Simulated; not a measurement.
Ra XLIV, 45 electrons, occupied as [Kr] 4d9.

All-electron calculation, scalar-relativistic Kohn-Sham, SCAN, spin-polarised, spherical densities, finite nucleus; open shells are filled with parallel spins first (spin-orbit coupling, left out, can overturn this in heavy ions); meta-GGA in the generalised Kohn-Sham scheme; Fermi nuclear charge, rms radius 5.7211 fm. Program: a radial shooting solver on a logarithmic mesh with Libxc functionals.

Energy parts (eV):
| part | energy |
|---|---|
| total | -647681.39 |
| kinetic | 752850.15 |
| electron-nucleus | -1538974.64 |
| Hartree | 148202.89 |
| exchange-correlation | -9759.79 |

Orbitals (lengths in bohr, moments of r in powers of bohr; r(max) is where P^2 peaks):
orbital,occ.,eigenvalue (eV),r(max),<1/r>
1s up,1,-106156.9,0.008783,113.5
1s down,1,-106156.8,0.008783,113.5
2s up,1,-21114.79,0.05162,26.74
2s down,1,-21113.92,0.05162,26.74
2p up,3,-18096.27,0.04364,22.83
2p down,3,-18095.34,0.04364,22.83
3s up,1,-6674.191,0.1453,9.971
3s down,1,-6673.524,0.1454,9.971
3p up,3,-5818.276,0.1469,8.860
3p down,3,-5817.505,0.1469,8.860
3d up,5,-5033.160,0.1200,8.242
3d down,5,-5032.026,0.1200,8.242
4s up,1,-2884.709,0.3143,4.644
4s down,1,-2880.873,0.3143,4.642
4p up,3,-2577.944,0.3293,4.217
4p down,3,-2574.236,0.3293,4.215
4d up,5,-2266.883,0.3256,3.916
4d down,4,-2263.199,0.3256,3.915

The highest occupied level is 4d down at -2263.2 eV. Spin moment in Bohr magnetons: 1. The spin density at the nucleus is 8.94 e/bohr^3 (1s -4.24, 2s -4.32, 3s 5.15, 4s 12.36). The density falls to 0.001 e/bohr^3 at r = 0.95 bohr. The electron density at the nucleus is 4.844e+06 e/bohr^3 (large components only).

Run time: the run behind this took 0.16 s of wall time on one thread (processor not recorded).
